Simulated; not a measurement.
Polarisabilities and homonuclear dispersion coefficients (atomic units). Calculated with a radial shooting solver on a logarithmic mesh with Libxc functionals: scalar-relativistic Kohn-Sham, LDA (Slater exchange, VWN5 correlation), spin-polarised, spherical densities, finite nucleus; open shells are filled with parallel spins first (spin-orbit coupling, left out, can overturn this in heavy ions); Fermi nuclear charge, rms radius of each element as measured or else 0.836 A^(1/3) + 0.57 fm. Response by self-consistent Sternheimer equations with the Hartree and adiabatic LDA kernel, the relativistic mass of each level held fixed and spin-orbit coupling left out. For heavy and open-shell atoms this level of theory can miss by tens of per cent. "Uncoupled" leaves out the induced potential. Quadrupole and octupole values are given only where no p, d or f shell is open.

species      configuration  alpha1 (bohr^3)  alpha1, uncoupled  alpha2 (bohr^5)  alpha3 (bohr^7)     C6     C8  recommended alpha1
Ru            [Kr] 4d7 5s1            56.32              97.19                -                -  526.8      -           72 +/- 10
As       [Ar] 3d10 4s2 4p3            33.19              47.83                -                -  281.7      -            30 +/- 1
Pr+           [Xe] 4f3 6s1            90.96              640.6                -                -  827.6      -                   -
Hg                    [Hg]            33.76              68.34            245.4             3936  327.9  12490      33.91 +/- 0.34
In2+         [Kr] 4d10 5s1            12.71              20.01            42.60            315.2  61.51   1210                   -
Pr2+              [Xe] 4f3            15.73              43.39                -                -  71.07      -                   -

Recommended values: Schwerdtfeger and Nagle, table of static dipole polarisabilities (2023 update), measured or computed.

Run times: 6 timed runs behind this needed 0.74 to 1.6 s of wall time each (median 1.1 s), on one thread (processor not recorded).
